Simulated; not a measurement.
Starting geometry of a relaxation: AlHCl, start shape: bent 90.

```xyz
3

Al     0.1731     0.0000    -0.9143
H      1.2849     0.0000     0.1975
Cl    -1.4580     0.0000     0.7168
```
Charge 0, spin multiplicity 2.

Task: Describe the outcome of relaxing it with PBE-D3(BJ)/def2-TZVP, unrestricted.

Result: After 6 energy evaluations the energy has fallen by 38.42 kJ/mol and the intended bonds are there, in a shape that is bent, 115°. The end point (Cs): minimum.

Final geometry:
```xyz
3

Al     0.0864     0.0000    -0.6780
H      1.5218     0.0000     0.0673
Cl    -1.6082     0.0000     0.6107
```

At the end point <S²> = 0.75. Bonds are judged by distance (1.2 times the sum of covalent radii, 1.32 for bridging hydrogen, 1.5 where pieces are held stiffly; atoms across a flat four-ring of two O, N, S or halogen bridges, and doubly bridged s-block atoms, are not joined).
